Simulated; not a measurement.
Saddle point of C₂H₈BNS, closed shell (C₂H₈BNS ([CH3][NH][B]([CH3])[SH]) → C₂H₆BN ([CH3][B][N][CH3]) + H₂S; bonds formed: S2–H5; bonds broken: B1–S2, N3–H5), PBE0-D4/def2-TZVP structure:

B1  (0.062, 0.230, -0.398)
S2  (1.805, 0.318, -1.723)
N3  (0.418, -0.836, 0.300)
C4  (-0.313, -1.465, 1.364)
H5  (1.817, -0.688, -0.733)
C6  (-0.994, 1.344, -0.660)
H7  (2.517, 1.190, -0.987)
H8  (0.280, -1.467, 2.286)
H9  (-0.515, -2.514, 1.121)
H10  (-1.276, -0.986, 1.591)
H11  (-0.583, 2.345, -0.499)
H12  (-1.376, 1.311, -1.683)
H13  (-1.842, 1.218, 0.021)
(Å)

Energies are electronic, without zero-point energy. Barriers and step energies count from the start structure reached by relaxing down the imaginary mode; all methods use the PBE0-D4 structures, on which another method's saddle can fall below an end. Basis: def2-TZVPP, with def2-QZVPP for the basis limit; cores frozen in the correlated methods. B3LYP uses VWN-RPA correlation. Extrapolation: Hartree–Fock as exp(−7.88 √X), correlation as X^−2.97.

| method | barrier (eV) | step energy (eV) |
| --- | --- | --- |
| SPW92 | 2.506 | 1.978 |
| PBE-D4 | 2.494 | 1.745 |
| BLYP-D4 | ? | 1.525 |
| r2SCAN-D4 | 2.667 | 1.827 |
| B97M-V | 2.772 | 1.777 |
| PBE0-D4 | 2.737 | 1.883 |
| B3LYP-D4 | 2.689 | 1.654 |
| r2SCAN0-D4 | ? | 1.917 |
| BHLYP-D4 | 2.956 | 1.801 |
| CAM-B3LYP-D4 | 2.812 | 1.722 |
| wB97X-V | 2.859 | 1.856 |
| wB97M-V | 2.773 | 1.778 |
| B2PLYP | 2.721 | 1.648 |
| PBE-QIDH | 2.854 | 1.919 |
| RPA on PBE | 2.717 | 1.723 |
| HF | ? | 1.717 |
| MP2 | 2.747 | 1.751 |
| CCSD | 2.888 | 1.760 |
| CCSD(T) | 2.777 | 1.752 |

Q: Fill in the withheld barriers. (Judge from chemistry; the value comes from the calculation.)

A: Computed: HF 3.248; r2SCAN0-D4 2.832; BLYP-D4 2.483 eV. Each is the energy of the saddle less that of the start structure, by the same method.

For comparison, the barrier by CCSD(T) at an estimated basis limit (MP2 extrapolated from triple and quadruple zeta, plus CCSD(T) − MP2 in triple zeta) is 2.786 eV.

T1 diagnostic: at most 0.014.

Labels in which every atom is bracketed show which atoms are joined, not bond orders.

For scale, one of the runs: CCSD(T)/def2-TZVPP, 278 basis functions, launched by `dft run in.yaml --threads 8 --pin off --events-out ev --progress --plain --max-ram 19148MiB`. The run took 99 s on 8 CPU threads of a Oxide Virtual Turin-like (shared host), with 7.9 GiB of host memory at its peak.
